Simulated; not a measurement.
**Nudged elastic band run: CH$_{6}$O$_{2}$Sn**

Input:

```yaml
crystal:
  periodic: [false, false, false]
  atoms:
    - { symbol: Sn, position_ang: [-0.017187, 0.059938, 0.375942] }
    - { symbol: H, position_ang: [0.057909, 0.027187, 2.104348] }
    - { symbol: O, position_ang: [1.843596, -0.14685, -0.332708] }
    - { symbol: H, position_ang: [2.405437, -0.695282, 0.231342] }
    - { symbol: C, position_ang: [-0.844291, 1.761569, -0.630666] }
    - { symbol: H, position_ang: [-1.839991, 1.494296, -1.009039] }
    - { symbol: H, position_ang: [-0.918481, 2.622049, 0.04887] }
    - { symbol: H, position_ang: [-0.178982, 2.007664, -1.470239] }
    - { symbol: O, position_ang: [-1.117074, -1.480219, -0.270035] }
    - { symbol: H, position_ang: [-0.726438, -2.34155, -0.069815] }
basis:
  gaussian: { orbitals: def2-SVP }
hamiltonian:
  xc: b3lyp
neb:
  order_check: false
  images: 6
  f_tol: 0.03
  max_iterations: 60
  climbing: false
  final_atoms:
    - { symbol: Sn, position_ang: [-1.11332944, 0.08874464, 0.7814558] }
    - { symbol: H, position_ang: [1.71872887, -0.37898792, 1.61998064] }
    - { symbol: O, position_ang: [1.3348931, 0.09254795, 0.86592146] }
    - { symbol: H, position_ang: [1.14472627, -0.60858799, 0.17739649] }
    - { symbol: C, position_ang: [-0.93779334, 1.70988899, -0.71302989] }
    - { symbol: H, position_ang: [-1.93371701, 1.97019578, -1.10956342] }
    - { symbol: H, position_ang: [-0.4970303, 2.61505456, -0.26393484] }
    - { symbol: H, position_ang: [-0.30103644, 1.36233655, -1.54126925] }
    - { symbol: O, position_ang: [-0.28080483, -1.314157, -0.547081] }
    - { symbol: H, position_ang: [-0.47013888, -2.22823354, -0.29187598] }
  initial_path:
    images:
      - { positions_ang: [[-0.017187, 0.059938, 0.375942], [0.057909, 0.027187, 2.104348], [1.843596, -0.14685, -0.332708], [2.405437, -0.695282, 0.231342], [-0.844291, 1.761569, -0.630666], [-1.839991, 1.494296, -1.009039], [-0.918481, 2.622049, 0.04887], [-0.178982, 2.007664, -1.470239], [-1.117074, -1.480219, -0.270035], [-0.726438, -2.34155, -0.069815]] }
      - { positions_ang: [[-0.01200882, 0.04274519, 0.26795397], [0.34788942, 0.01635477, 1.96447755], [1.90541557, -0.10317442, -0.05170397], [2.39926319, -0.7659859, 0.31597708], [-0.89294647, 1.75980119, -0.65357731], [-1.90362926, 1.49529525, -0.99792257], [-0.94475718, 2.59621483, 0.05853676], [-0.26961497, 2.04691677, -1.51063827], [-1.05628202, -1.51394932, -0.3879145], [-0.90883146, -2.26541635, -0.02718874]] }
      - { positions_ang: [[-0.00683065, 0.02555237, 0.15996594], [0.63786984, 0.00552254, 1.82460711], [1.96723514, -0.05949885, 0.22930006], [2.39308938, -0.83668979, 0.40061216], [-0.94160193, 1.75803337, -0.67648861], [-1.96726752, 1.49629449, -0.98680614], [-0.97103335, 2.57038067, 0.06820352], [-0.36024793, 2.08616953, -1.55103755], [-0.99549004, -1.54767964, -0.50579401], [-1.09122492, -2.1892827, 0.01543752]] }
      - { positions_ang: [[-0.00165247, 0.00835956, 0.05197791], [0.92785027, -0.00530968, 1.68473666], [2.0290547, -0.01582327, 0.51030408], [2.38691557, -0.90739369, 0.48524724], [-0.9902574, 1.75626556, -0.69939992], [-2.03090579, 1.49729374, -0.97568971], [-0.99730953, 2.5445465, 0.07787028], [-0.4508809, 2.1254223, -1.59143682], [-0.93469807, -1.58140996, -0.62367351], [-1.27361838, -2.11314905, 0.05806377]] }
      - { positions_ang: [[-0.15824425, 0.01247479, 0.10990846], [1.16511025, -0.06333467, 1.61554132], [1.95638286, 0.01837644, 0.68153686], [2.20681403, -0.89500883, 0.47754074], [-1.00361487, 1.7488827, -0.71116619], [-2.04429522, 1.56527942, -0.99005034], [-0.93710229, 2.5435473, 0.03318388], [-0.46831724, 2.03323266, -1.601584], [-0.81523104, -1.55768682, -0.66325151], [-1.23700422, -2.09696098, 0.02634078]] }
      - { positions_ang: [[-0.47660598, 0.03789807, 0.33375757], [1.34964979, -0.16855242, 1.61702109], [1.74921961, 0.04310027, 0.7429984], [1.85278478, -0.79953522, 0.37749266], [-0.98167436, 1.7358848, -0.71178742], [-2.00743582, 1.70025154, -1.02988803], [-0.79041162, 2.56738305, -0.0658557], [-0.41255698, 1.80960062, -1.58147908], [-0.63708897, -1.47651021, -0.624528], [-0.98138244, -2.1407185, -0.07973148]] }
      - { positions_ang: [[-0.79496771, 0.06332136, 0.55760668], [1.53418933, -0.27377017, 1.61850086], [1.54205636, 0.06782411, 0.80445993], [1.49875552, -0.70406161, 0.27744457], [-0.95973385, 1.7228869, -0.71240866], [-1.97057642, 1.83522366, -1.06972573], [-0.64372096, 2.5912188, -0.16489527], [-0.35679671, 1.58596858, -1.56137416], [-0.4589469, -1.39533361, -0.5858045], [-0.72576066, -2.18447602, -0.18580373]] }
      - { positions_ang: [[-1.11332944, 0.08874464, 0.7814558], [1.71872887, -0.37898792, 1.61998064], [1.3348931, 0.09254795, 0.86592146], [1.14472627, -0.60858799, 0.17739649], [-0.93779334, 1.70988899, -0.71302989], [-1.93371701, 1.97019578, -1.10956342], [-0.4970303, 2.61505456, -0.26393484], [-0.30103644, 1.36233655, -1.54126925], [-0.28080483, -1.314157, -0.547081], [-0.47013888, -2.22823354, -0.29187598]] }
```

Command:

```bash
$ dft run input.yaml --threads 2 --pin off --max-ram 3072MiB --backend cpu --events-out ev --progress --plain --runs-dir out
```

Output, in part (warnings, iteration lines, the closing report on the highest movable image, with atoms numbered from 0):

```
NEB end point (image 0): max|allowed force component| = 2.777e-2 eV/Å (the criterion of neb.relax_end_points is 1.000e-2)
NEB end point (image 7): max|allowed force component| = 9.491e-3 eV/Å (the criterion of neb.relax_end_points is 1.000e-2)
NEB iter   1: max|band force component| = 8.556e0 eV/Å  barrier→ = 2.6771 eV  barrier← = 3.1964 eV  Δτ_max = 0.1985 Å  (216 SCF iters)
NEB iter   2: max|band force component| = 2.069e0 eV/Å  barrier→ = 1.9607 eV  barrier← = 2.4801 eV  Δτ_max = 0.1971 Å  (203 SCF iters)
NEB iter   3: max|band force component| = 1.098e0 eV/Å  barrier→ = 1.9887 eV  barrier← = 2.5081 eV  Δτ_max = 0.1957 Å  (185 SCF iters)
NEB iter   4: max|band force component| = 1.914e0 eV/Å  barrier→ = 1.9163 eV  barrier← = 2.4356 eV  Δτ_max = 0.1009 Å  (187 SCF iters)
NEB iter   5: max|band force component| = 6.544e-1 eV/Å  barrier→ = 1.7794 eV  barrier← = 2.2987 eV  Δτ_max = 0.1970 Å  (180 SCF iters)
NEB iter   6: max|band force component| = 5.352e-1 eV/Å  barrier→ = 1.3572 eV  barrier← = 1.8765 eV  Δτ_max = 0.1728 Å  (185 SCF iters)
NEB iter   7: max|band force component| = 4.335e-1 eV/Å  barrier→ = 1.4239 eV  barrier← = 1.9432 eV  Δτ_max = 0.1972 Å  (179 SCF iters)
NEB iter   8: max|band force component| = 8.114e-1 eV/Å  barrier→ = 1.5847 eV  barrier← = 2.1040 eV  Δτ_max = 0.0991 Å  (184 SCF iters)
NEB iter   9: max|band force component| = 3.066e-1 eV/Å  barrier→ = 1.5169 eV  barrier← = 2.0363 eV  Δτ_max = 0.0450 Å  (177 SCF iters)
NEB iter  10: max|band force component| = 1.272e-1 eV/Å  barrier→ = 1.4905 eV  barrier← = 2.0098 eV  Δτ_max = 0.0472 Å  (182 SCF iters)
NEB iter  11: max|band force component| = 2.448e-1 eV/Å  barrier→ = 1.4506 eV  barrier← = 1.9700 eV  Δτ_max = 0.0237 Å  (183 SCF iters)
NEB iter  12: max|band force component| = 6.352e-2 eV/Å  barrier→ = 1.4295 eV  barrier← = 1.9489 eV  Δτ_max = 0.0473 Å  (178 SCF iters)
NEB iter  13: max|band force component| = 4.355e-2 eV/Å  barrier→ = 1.3734 eV  barrier← = 1.8928 eV  Δτ_max = 0.0473 Å  (182 SCF iters)
NEB iter  14: max|band force component| = 4.322e-2 eV/Å  barrier→ = 1.3006 eV  barrier← = 1.8199 eV  Δτ_max = 0.0237 Å  (181 SCF iters)
NEB iter  15: max|band force component| = 2.639e-2 eV/Å  barrier→ = 1.2695 eV  barrier← = 1.7889 eV  Δτ_max = 0.0000 Å  (350 SCF iters)
Total energy: -11057.33379144 eV, -406.3495219054 hartree
Atom 0 at    -0.104369     0.093150     0.502790 Å, force     0.854791     0.028590    -0.301536 eV/Å
Atom 1 at     0.804322    -0.226735     1.940213 Å, force    -1.460566    -0.131578     0.850777 eV/Å
Atom 2 at     1.920688     0.157616     0.234897 Å, force     0.219412     0.069534    -1.157437 eV/Å
Atom 3 at     2.189139    -0.763222     0.380083 Å, force     0.207954     0.137390    -0.047708 eV/Å
Atom 4 at    -0.964895     1.727546    -0.636714 Å, force     0.077737    -0.022193     0.108371 eV/Å
Atom 5 at    -2.040097     1.579704    -0.815045 Å, force     0.079879    -0.089844     0.133091 eV/Å
Atom 6 at    -0.776694     2.720052    -0.209510 Å, force     0.032568    -0.011077     0.086431 eV/Å
Atom 7 at    -0.424292     1.628512    -1.592130 Å, force    -0.012267     0.033036     0.045711 eV/Å
Atom 8 at    -0.820330    -1.401785    -0.634767 Å, force    -0.084562     0.021249     0.174995 eV/Å
Atom 9 at    -1.118974    -2.206037    -0.191816 Å, force     0.085055    -0.035106     0.107306 eV/Å
Dipole moment:    -0.526095    -0.073486     0.380160 e Å
```

It converged. The profile has 2 maxima (images 2, 6) with wells between them (image 5): this band takes more than one step, which may be the mechanism or a detour left from its start path. No image climbed, so the highest image needn't sit at the top of the path. The orbitals stay closed-shell, which can raise the energy where a bond breaks towards radicals; this wasn't checked here.

Final band (atoms are numbered from 1 in the order of the input):

| image | path coordinate (Å) | energy (eV) | Sn1–H2 (Å) | H2–O3 (Å) |
| --- | --- | --- | --- | --- |
| 0 | 0.00 | 0.00 | 1.73 | 3.03 |
| 1 | 0.83 | 0.10 | 1.73 | 2.83 |
| 2 | 1.66 | 1.27 | 1.73 | 2.07 |
| 3 | 2.49 | 0.72 | 2.00 | 1.11 |
| 4 | 3.31 | -0.28 | 2.75 | 0.97 |
| 5 | 4.14 | -0.50 | 2.96 | 0.97 |
| 6 | 4.97 | -0.48 | 3.08 | 0.97 |
| 7 | 5.80 | -0.52 | 2.99 | 0.97 |

The run took 4.3 min on 2 threads of Arm Neoverse V1, with other jobs on the host, peak memory 0.21 GiB.
